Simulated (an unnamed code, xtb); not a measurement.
One start relaxed at several levels (xtb for GFN2-xTB, else the unnamed code in def2-TZVP; the unnamed code runs restricted): GeH3(iBu), reference geometry (rough xTB geometry).

```xyz
17

Ge    -0.9682     1.5211    -1.0308
C      0.4012     1.0698     0.3195
C      0.5630    -0.4076     0.6728
C      1.2526    -1.1635    -0.4582
C     -0.7867    -1.0405     0.9916
H     -0.8147     2.9589    -1.4237
H     -0.8851     0.7236    -2.2934
H     -2.3645     1.3700    -0.5126
H      0.1501     1.6329     1.2238
H      1.3603     1.4639    -0.0282
H      1.1973    -0.4784     1.5653
H      0.6832    -1.0618    -1.3794
H      1.3332    -2.2219    -0.2218
H      2.2521    -0.7749    -0.6260
H     -1.3904    -1.1039     0.0839
H     -1.3267    -0.4422     1.7257
H     -0.6568    -2.0455     1.3916
```
Charge 0, spin multiplicity 1.

Bonds are judged by distance (1.2 times the sum of covalent radii, 1.32 for bridging hydrogen, 1.5 where pieces are held stiffly; atoms across a flat four-ring of two O, N, S or halogen bridges, and doubly bridged s-block atoms, are not joined).

```tsv
level	first stationary point	lowering from it (kcal/mol)	final structure	point group	C–C bonds (Å)	C–Ge bonds (Å)	C–H bonds (Å)	lowest mode (cm⁻¹)	rough cost (core-s, shared machine)
GFN2-xTB	minimum	0.0	same bonds, tetrahedral	C1	1.524 to 1.528	1.976	1.088 to 1.099	42	-
PBE	minimum	0.0	same bonds, tetrahedral	Cs	1.532 to 1.540	1.986	1.100 to 1.107	32	600
PBE0	minimum	0.0	same bonds, tetrahedral	Cs	___	___	___	25	1000
```

Estimate the withheld PBE0 entries.


- PBE0, C–C bonds (Å): 1.522 to 1.530
- PBE0, C–Ge bonds (Å): 1.969
- PBE0, C–H bonds (Å): 1.093 to 1.099
